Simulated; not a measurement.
Reaction (substitution at a C–C bond): `CC(=O)[SeH]` + `OBCCl` → `COBCCl` + `O=C[SeH]`

Program: an electronic-structure code. Geometries: PBE0-D4/def2-TZVP. ΔE: electronic, gas phase. CBS: MP2 limit from def2 TZ/QZ plus the TZ coupled-cluster correction, frozen cores. Functionals use def2-TZVPP. B3LYP here is the variant with VWN-RPA as its local correlation; programs differ in this. For Se outer-core shells are correlated without core-valence functions, which leaves a few kJ/mol of doubt a bond. Scalar relativity is left out up to krypton. Each species was taken in one conformer, which may not be the lowest.

Task: Is it downhill or uphill in electronic energy at CCSD(T)/CBS, and by how much? (Estimate.)

Result: Computed: Uphill: ΔE = +22.9 kcal/mol.

Task: What do these levels give: PBE-D4, r2SCAN-D4, PBE0-D4, B3LYP-D4, ωB97X-V, PBE, r2SCAN, PBE0, B3LYP, HF/def2-TZVPP, MP2/def2-QZVPP, SCS-MP2/def2-QZVPP? (Best estimate.)

Result: The calculation gave: PBE-D4 22.2, r2SCAN-D4 23.1, PBE0-D4 22.9, B3LYP-D4 21.0, ωB97X-V 22.0, PBE 21.7, r2SCAN 23.1, PBE0 22.5, B3LYP 20.1, HF/def2-TZVPP 19.3, MP2/def2-QZVPP 24.2, SCS-MP2/def2-QZVPP 22.2 kcal/mol.

Largest T1 diagnostic among the species: 0.015.

From PBE to PBE0 (25 % exact exchange), in def2-TZVPP and without D4, ΔE moves by +0.8 kcal/mol. In def2-TZVPP, CCSD(T) changes the Hartree–Fock value by +2.6 kcal/mol (the triples alone add +0.3 kcal/mol) and MP2 changes it by +4.3 kcal/mol.

Wall-clock times of runs on species here (5 to 11 atoms): PBE-D4/def2-TZVPP single point (4 runs), 2.3 to 3.1 s each on 2 to 4 threads; r2SCAN-D4/def2-TZVPP single point (4 runs), 4.5 to 6 s each on 2 to 4 threads; MP2/def2-QZVPP single point (4 runs), 16 to 27 s each on 2 to 4 threads; PBE0-D4/def2-TZVP vibrational analysis (3 runs), 69 s to 2.4 min each on 2 threads. They ran on various Arm Neoverse processors. The hosts were shared, and the program was a development build.
